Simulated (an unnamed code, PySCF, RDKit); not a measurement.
Dimer: HF (SMILES F) (first 2 atoms) with CHF3 (SMILES FC(F)F); geometry from B3LYP-D3(BJ)/def2-TZVP, rigid monomers moved along the line of their centres of mass till H2···F3 is 1.83 Å.
(charge 0, multiplicity 1):
```tsv
atom	x (Å)	y (Å)	z (Å)
F	0.2502	0.2326	-0.1442
H	-0.0247	0.9142	0.4229
F	-0.1677	1.1236	2.2358
C	0.2165	-0.0516	2.8006
F	-0.8233	-0.5347	3.4839
F	1.2103	0.2111	3.6520
H	0.5347	-0.7448	2.0234
```

Monomers are frozen at their geometry in the pair; levels with a basis set take the counterpoise correction. Rows marked so take none. RDKit's UFF carries no charges.

Rows in 3-21G carry no dispersion term and start afresh at each structure.

Run with the unnamed code (Gaussian orbitals); PySCF for 3-21G rows; RDKit for the force fields.

Question: One of these levels gives 28.03 kcal/mol for the interaction energy. Which one is it?
(A) HF/aug-cc-pVTZ
(B) B3LYP/3-21G (no counterpoise)
(C) UFF
(D) PBE/def2-TZVPPD

Answer: C, UFF. The others give -0.74 (HF/aug-cc-pVTZ), -1.74 (PBE/def2-TZVPPD), -11.59 (B3LYP/3-21G (no counterpoise))

The unnamed code is a quantum-chemistry and plane-wave program.
